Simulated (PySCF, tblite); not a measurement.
Question: Give a GFN2-xTB geometry of `CSC1=CSC(C)=P1`.

Answer: 
```xyz
15
C5H7PS2 angstrom
C     -3.0746    0.5007    0.1573
S     -2.4227   -1.1495    0.5358
C     -0.6898   -0.8620    0.3815
C      0.1804   -1.8834    0.5875
S      1.8486   -1.5294    0.4205
C      1.6206    0.1379    0.0267
C      2.8293    0.9727   -0.2355
P      0.0143    0.7272   -0.0382
H     -2.6989    1.2155    0.8850
H     -4.1552    0.4257    0.2269
H     -2.7790    0.7865   -0.8491
H     -0.0947   -2.8898    0.8444
H      3.4067    0.5656   -1.0660
H      2.5313    1.9903   -0.4811
H      3.4792    1.0000    0.6400
```

Orientation and origin are arbitrary. Atoms count from 1 in this order. Of the pairs four or more bonds apart, P8···H9 is among the closest relative to their van der Waals radii: 2.91 Å, 97 % of the sum of Bondi's values. S5 (thiophene-type sulfur) is bent (angle 95.3°). The 8 heavy atoms lie in one plane (0.002 Å rms). The C–S distances run from 1.713 Å (C4–S5, aromatic) to 1.814 Å (C1–S2, drawn single), a spread of 0.101 Å.

Bonds between heavy atoms (Å): C1–S2 1.814, S2–C3 1.763, C3–C4 1.358, C4–S5 1.713, S5–C6 1.728, C6–C7 1.492, C6–P8 1.712, C3–P8 1.788.

Structure optimised with GFN2-xTB, isolated species.

Point group: Cs (every atom within 0.08 Å of its image). Its GFN2-xTB frequencies are all real (lowest 40 cm⁻¹). The numbers are those of one conformer (C1–S2–C3–C4 180°).

The numbers are calculated, not measured.

Cost: one of the runs behind this, the PBE0/pcSseg-1 NMR shielding run (15 atoms in its input), needed 71 s on one thread (processor not recorded).
